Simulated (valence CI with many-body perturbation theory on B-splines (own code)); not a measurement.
## Forbidden lines of Sg XXXIV

Calculated by relativistic CI+MBPT: five valence electrons over a frozen Dirac-Fock core [Xe] 4f14, radial functions for each j: 7 s, 7 p, 8 d, 6 f, 4 g, 1 h, with the one-electron correlation potential Σ1, the two-electron term Σ2, the three-electron term Σ3, Breit, model QED; selected CI, second order for the rest, scaled by the run's own slope (own B-spline code, finite nucleus).

No measured spectrum was set against this ion. As an estimate, large intervals hold to a few tenths of a per cent, small ones and those within an open d or f shell to about a per cent. Excitations out of the core, of the other parity, are not computed and may begin above about 114 eV (a cautious bound); beyond it only levels of the ground parity were kept, without lifetimes.

Lines 1 to 50 of 120 in falling wavelength, among levels below 920530 cm⁻¹, chosen from the decays that carry over 1 % of a level's rate. Wavelengths and rates use the calculated energies. Electric multipoles are in the length gauge, E1 and E2 with the static RPA response of the core. Weak lines are less certain than strong ones. Lines between different terms over intervals too small for the method are left out, as are lines whose strength nearly cancels. Branching is blank where the lifetime is uncertain.

Levels are named by their leading jj configuration (3d3/2^4 stands for four electrons in 3d with j = 3/2), which in mixed levels can hold well under half, so a name can repeat and another be missing. Letters in brackets count levels of one name in rising energy.

```csv
λ vac (nm),Upper,Lower,Type,A (s⁻¹),Branch %
1440,(5d3/2^3 5d5/2^2) J=11/2,(5d3/2^3 5d5/2^2) J=7/2 [a],E2,4.89e-07,
990.9,(5d3/2^3 5d5/2^2) J=9/2,(5d3/2^3 5d5/2^2) J=11/2,M1,7.48e+00,2.4
586.9,(5d3/2^3 5d5/2^2) J=9/2,(5d3/2^3 5d5/2^2) J=7/2 [a],M1,4.26e+01,13.9
470.1,(5d3/2^3 5d5/2^2) J=5/2 [b],(5d3/2^3 5d5/2^2) J=3/2 [a],M1,6.19e+01,1.3
333.7,(5d3/2^3 5d5/2^2) J=1/2,(5d3/2^3 5d5/2^2) J=3/2 [a],M1,5.03e+02,40.8
289.0,(5d3/2^3 5d5/2^2) J=7/2 [b],(5d3/2^3 5d5/2^2) J=7/2 [a],M1,7.01e+01,1.8
197.7,(5d3/2^3 5d5/2^2) J=3/2 [b],(5d3/2^3 5d5/2^2) J=5/2 [b],M1,1.97e+02,1.1
192.1,(5d3/2^3 5d5/2^2) J=5/2 [b],(5d3/2^3 5d5/2^2) J=5/2 [a],M1,8.68e+02,17.6
150.0,(5d3/2^2 5d5/2^3) J=3/2 [c],(5d3/2^2 5d5/2^3) J=5/2 [c],M1,1.12e+03,1.4
139.1,(5d3/2^3 5d5/2^2) J=3/2 [b],(5d3/2^3 5d5/2^2) J=3/2 [a],M1,6.02e+02,3.3
100.0,(5d3/2^2 5d5/2^3) J=5/2 [d],(5d3/2^2 5d5/2^3) J=5/2 [b],M1,1.87e+03,1.4
97.42,(5d3/2^3 5d5/2^2) J=3/2 [b],(5d3/2^3 5d5/2^2) J=5/2 [a],M1,4.50e+02,2.5
81.65,(5d3/2^2 5d5/2^3) J=5/2 [d],(5d3/2^2 5d5/2^3) J=7/2 [a],M1,1.81e+03,1.3
67.49,(5d3/2^2 5d5/2^3) J=1/2 [a],(5d3/2^3 5d5/2^2) J=3/2 [b],M1,1.90e+04,6.2
64.87,(5d3/2^2 5d5/2^3) J=3/2 [a],(5d3/2^3 5d5/2^2) J=3/2 [b],M1,9.62e+03,2.4
64.21,(5d3/2^2 5d5/2^3) J=5/2 [b],(5d3/2^3 5d5/2^2) J=3/2 [b],M1,1.04e+04,4.5
59.30,(5d3/2 5d5/2^4) J=11/2,(5d3/2^2 5d5/2^3) J=9/2 [c],M1,3.84e+03,1.1
56.30,(5d3/2^2 5d5/2^3) J=5/2 [c],(5d3/2^3 5d5/2^2) J=3/2 [b],M1,5.65e+04,20.1
55.08,(5d3/2^2 5d5/2^3) J=9/2 [a],(5d3/2^3 5d5/2^2) J=7/2 [b],M1,2.24e+04,13.7
54.40,(5d3/2^2 5d5/2^3) J=7/2 [a],(5d3/2^3 5d5/2^2) J=5/2 [b],M1,3.89e+04,15.9
54.36,(5d3/2^2 5d5/2^3) J=5/2 [a],(5d3/2^3 5d5/2^2) J=3/2 [a],M1,1.07e+04,2.5
53.31,(5d3/2^2 5d5/2^3) J=5/2 [a],(5d3/2^3 5d5/2^2) J=7/2 [a],M1,2.63e+04,6.2
53.00,(5d3/2 5d5/2^4) J=3/2 [a],(5d3/2^2 5d5/2^3) J=1/2 [b],M1,1.02e+04,1.9
52.61,(5d3/2^2 5d5/2^3) J=1/2 [a],(5d3/2^3 5d5/2^2) J=1/2,M1,8.01e+04,26.2
52.61,(5d3/2^3 5d5/2^2) J=5/2 [a],(5d3/2^4 5d5/2) J=5/2,M1,2.14e+05,100.0
52.17,(5d3/2^2 5d5/2^3) J=7/2 [a],(5d3/2^3 5d5/2^2) J=9/2,M1,5.43e+04,22.2
52.03,(5d3/2^2 5d5/2^3) J=1/2 [b],(5d3/2^3 5d5/2^2) J=3/2 [b],M1,7.25e+03,3.6
51.00,(5d3/2^2 5d5/2^3) J=3/2 [a],(5d3/2^3 5d5/2^2) J=1/2,M1,2.04e+04,5.0
50.95,(5d3/2^2 5d5/2^3) J=11/2,(5d3/2^3 5d5/2^2) J=9/2,M1,2.40e+04,14.6
50.86,(5d3/2^2 5d5/2^3) J=5/2 [b],(5d3/2^3 5d5/2^2) J=7/2 [b],M1,2.52e+04,11.0
50.47,(5d3/2 5d5/2^4) J=7/2 [a],(5d3/2^2 5d5/2^3) J=5/2 [c],M1,4.11e+04,9.4
50.22,(5d3/2^2 5d5/2^3) J=9/2 [a],(5d3/2^3 5d5/2^2) J=9/2,M1,2.08e+03,1.3
50.12,(5d3/2 5d5/2^4) J=5/2 [a],(5d3/2^2 5d5/2^3) J=3/2 [a],M1,4.77e+04,7.5
49.89,(5d3/2 5d5/2^4) J=9/2,(5d3/2^2 5d5/2^3) J=7/2 [c],M1,3.20e+04,10.2
49.20,(5d3/2 5d5/2^4) J=3/2 [a],(5d3/2^2 5d5/2^3) J=5/2 [c],M1,4.35e+04,8.0
48.87,(5d3/2 5d5/2^4) J=7/2 [a],(5d3/2^2 5d5/2^3) J=9/2 [b],M1,3.64e+04,8.3
48.84,(5d3/2^2 5d5/2^3) J=3/2 [a],(5d3/2^3 5d5/2^2) J=5/2 [b],M1,7.05e+04,17.3
48.47,(5d3/2^2 5d5/2^3) J=5/2 [b],(5d3/2^3 5d5/2^2) J=5/2 [b],M1,8.18e+04,35.6
48.46,(5d3/2^2 5d5/2^3) J=11/2,(5d3/2^3 5d5/2^2) J=11/2,M1,1.40e+05,85.3
47.91,(5d3/2^2 5d5/2^3) J=7/2 [a],(5d3/2^3 5d5/2^2) J=7/2 [a],M1,8.84e+04,36.2
47.80,(5d3/2^2 5d5/2^3) J=9/2 [a],(5d3/2^3 5d5/2^2) J=11/2,M1,5.40e+04,33.0
47.20,(5d3/2 5d5/2^4) J=11/2,(5d3/2^2 5d5/2^3) J=9/2 [b],M1,3.23e+04,9.4
47.16,(5d3/2^2 5d5/2^3) J=9/2 [b],(5d3/2^3 5d5/2^2) J=7/2 [b],M1,2.39e+04,9.1
46.57,(5d3/2^2 5d5/2^3) J=5/2 [a],(5d3/2^3 5d5/2^2) J=5/2 [a],M1,3.87e+05,91.0
46.31,(5d3/2^2 5d5/2^3) J=7/2 [b],(5d3/2^3 5d5/2^2) J=7/2 [b],M1,2.77e+04,33.7
46.26,(5d3/2^2 5d5/2^3) J=9/2 [a],(5d3/2^3 5d5/2^2) J=7/2 [a],M1,8.46e+04,51.7
46.03,(5d3/2^3 5d5/2^2) J=7/2 [a],(5d3/2^4 5d5/2) J=5/2,M1,1.01e+05,99.5
45.76,(5d3/2^2 5d5/2^3) J=5/2 [c],(5d3/2^3 5d5/2^2) J=7/2 [b],M1,8.07e+04,28.7
45.45,(5d3/2^2 5d5/2^3) J=1/2 [a],(5d3/2^3 5d5/2^2) J=3/2 [a],M1,2.06e+05,67.4
45.44,(5d3/2 5d5/2^4) J=7/2 [a],(5d3/2^2 5d5/2^3) J=5/2 [b],M1,7.03e+04,16.0
```

Timing: the run behind this took 12 min (wall time) on one thread of Intel Xeon at 2.3 GHz. The host was shared with other jobs.
